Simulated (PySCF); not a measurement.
Computed properties of TiI₄, SMILES [I][Ti]([I])([I])[I], multiplicity 1

TiI4, SMILES [I][Ti]([I])([I])[I], multiplicity 1. Coordinates come from a B3LYP-D3(BJ)/def2-SVP optimisation. The spin state was assumed, not searched. The isomer is the one that the SMILES or the coordinates give; other isomers of the formula were not compared. The def2 effective core potentials stand for the cores of I; spin–orbit coupling is left out. The values are those of a single conformer. All values are computed for the isolated molecule unless a solvent is named; none is compared with measurement here.

**Structure.** The optimised structure is tetrahedral (Td) to within the convergence of the optimisation. All 9 harmonic modes at B3LYP-D3(BJ)/def2-SVP (PySCF) are real, so it is a minimum. All four Ti–I bonds are equivalent, at 2.542 Å.

**Vibrations.** The strongest infrared lines (harmonic, unscaled, degenerate partners summed) lie at 331 cm⁻¹ (214 km/mol, Ti 82 %, I 18 %), 65 cm⁻¹ (1 km/mol, I 90 %, Ti 10 %). The softest mode is at 51 cm⁻¹ and the zero-point energy is 2.1 kcal/mol.

**Electronic structure.** r2SCAN/def2-TZVP (PySCF) places the frontier levels at -7.01 and -4.44 eV, a gap of 2.57 eV, and gives a dipole moment of 0.00 D and a mean polarisability of 181.3 bohr³. PBE/def2-TZVP (PySCF) at the same geometry gives -6.70 and -4.39 eV, so its gap is 0.26 eV narrower. An orbital gap is neither the optical nor the fundamental gap.

**Excitations.** TDA-B3LYP/def2-SVPD (PySCF) has S1 at 2.57 eV (483 nm, f = 0.000, dark); the most intense of the 10 singlets computed lies at 2.74 eV (f = 0.05). Strengths of degenerate partners are summed. T1 (TDA) is at 2.43 eV, 0.14 eV under S1. TDA-PBE/def2-SVPD (PySCF) puts S1 at 2.27 eV.
